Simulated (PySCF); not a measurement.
Run record for `BP[SiH2]CC(F)(F)F`: PBE0/aug-cc-pVDZ, grid level 3, fitting basis def2-universal-jkfit, full TDDFT, 12 singlets.

Method: TDDFT PBE0/aug-cc-pVDZ, vertical, gas phase, core orbitals frozen in the response (PySCF 2.14.0, density-fitted response routines). Geometry: GFN2-xTB. A driver script takes a list of jobs; this job's settings line and coordinates (Å) are shown.

Command:
```bash
OMP_NUM_THREADS=1 python probes_run.py task.json out
```

Input:
```
{"job": {"kind": "uv", "xc": "PBE0", "basis": "aug-cc-pVDZ", "nstates": 12, "ntriplets": 0, "tda": false, "grid": 3, "scf": {"aux": "def2-universal-jkfit"}}, "charge": 0, "multiplicity": 1}
B      3.385181     0.374751     0.116187
P      1.955688    -0.606079     0.693964
Si     0.239546     0.105793    -0.525277
C     -1.300382    -0.508510     0.431308
C     -2.531819    -0.068147    -0.288125
F     -2.631311     1.271111    -0.366516
F     -2.576927    -0.517002    -1.554478
F     -3.671164    -0.487134     0.293020
H      4.129534     0.859724     0.873276
H      3.599219     0.402366    -1.032910
H      1.670343    -0.082717     1.940937
H      0.104284     1.554726    -0.724022
H      0.291545    -0.581412    -1.816397
H     -1.348385    -0.113953     1.445063
H     -1.319764    -1.595527     0.492060
```

**Question.** Predict the output.

**Answer.** 
```
final grid: 192088 points
cycle   1  E = -1034.9126017570  dE =  9.589e-01  |g| = 8.306e-01  |ddm| = 8.943e+00
cycle   2  E = -1034.8043865418  dE =  1.082e-01  |g| = 1.197e+00  |ddm| = 3.038e+00
cycle   3  E = -1035.0394717854  dE = -2.351e-01  |g| = 7.366e-02  |ddm| = 1.692e+00
cycle   4  E = -1035.0404796446  dE = -1.008e-03  |g| = 3.295e-02  |ddm| = 2.014e-01
cycle   5  E = -1035.0407420841  dE = -2.624e-04  |g| = 4.181e-03  |ddm| = 7.388e-02
cycle   6  E = -1035.0407466770  dE = -4.593e-06  |g| = 1.179e-03  |ddm| = 1.391e-02
cycle   7  E = -1035.0407471254  dE = -4.483e-07  |g| = 3.279e-04  |ddm| = 3.745e-03
cycle   8  E = -1035.0407471593  dE = -3.397e-08  |g| = 1.240e-04  |ddm| = 1.060e-03
cycle   9  E = -1035.0407471635  dE = -4.137e-09  |g| = 2.874e-05  |ddm| = 3.173e-04
cycle  10  E = -1035.0407471637  dE = -2.287e-10  |g| = 6.856e-06  |ddm| = 6.908e-05
converged SCF energy = -1035.0407471637

Static polarisability (au): isotropic 97.879, principal 78.936 89.353 125.349

Singlet excitations
state   eV       nm        f      main configurations
  1   4.8486    255.7   0.06487   H->L 0.90
  2   5.7423    215.9   0.09006   H-1->L 0.86
  3   6.0817    203.9   0.01923   H-2->L 0.82, H-3->L 0.12
  4   6.3170    196.3   0.06734   H->L+2 0.92
  5   6.4976    190.8   0.02603   H->L+1 0.94
  6   6.9417    178.6   0.08459   H->L+4 0.55, H->L+5 0.13, H->L+6 0.09
  7   7.0778    175.2   0.00913   H-3->L 0.63, H-4->L 0.15, H-2->L 0.10
  8   7.1348    173.8   0.01834   H->L+3 0.83, H->L+4 0.09
  9   7.2126    171.9   0.03484   H-4->L 0.76, H-3->L 0.16
 10   7.3973    167.6   0.01907   H->L+5 0.42, H->L+4 0.28, H->L+6 0.24
 11   7.5004    165.3   0.01625   H->L+6 0.44, H->L+5 0.31
 12   7.6094    162.9   0.02718   H->L+7 0.64, H->L+6 0.09
```

H and L stand for HOMO and LUMO; the number after each pair is its weight.

**Question.** Give the mean polarisability as a volume in Å³, and the ratio of the largest to the smallest principal value.

**Answer.** 97.879 au × 0.148185 = 14.50 Å³; 125.349/78.936 = 1.59.

**Question.** Give S1 in cm⁻¹ and kJ/mol.

**Answer.** 4.8486 eV × 8065.54 = 39107 cm⁻¹; × 96.485 = 467.8 kJ/mol.

In short: SCF converged in 10 cycles with 255 basis and 838 fitting functions; HOMO -7.75 eV, LUMO -1.94 eV; lowest singlet 4.85 eV; mean polarisability 97.9 au.

Hardware: one thread, Arm Neoverse V2 (aarch64), shared host with 96 logical CPUs at a one-minute load of 75. Cost: 80 s wall, 1.0 GiB resident at most.

Conformer computed: `[BH2:1][PH:2][SiH2:3][CH2:4][C:5]([F:6])([F:7])[F:8]`: B1–P2–Si3–C4 -163°, P2–Si3–C4–C5 179°, Si3–C4–C5–F6 -62°.

One conformer stands for the species.
